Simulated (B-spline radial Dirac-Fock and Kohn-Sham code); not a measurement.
The computed values come from a radial B-spline solver: ΔSCF Dirac-Fock with Breit, self-energy and vacuum polarisation, finite nucleus, configuration average. Free atoms and ions in their tabulated ground configurations, energies from the vacuum level.

Q: Order these levels by binding energy, lowest first.
A. Yb⁶⁺ 1s
B. Te³⁺ 1s
C. Re⁶⁺ 1s
D. Xe 1s
E. Gd²⁺ 1s
F. Ta⁺ 1s

A: B (31855.7 eV), D (34563.5 eV), E (50263.2 eV), A (61428.9 eV), F (67424.9 eV), C (71766.0 eV).

Q: Order these levels by binding energy, lowest first.
A. Gd⁺ 3p1/2
B. Mt 4f7/2
C. Te⁴⁺ 3p1/2
D. Md²⁺ 4p3/2
E. U 4p3/2
F. No³⁺ 4p1/2

A: B (880.0 eV), C (928.7 eV), E (1057.2 eV), D (1448.3 eV), A (1710.7 eV), F (1933.7 eV).
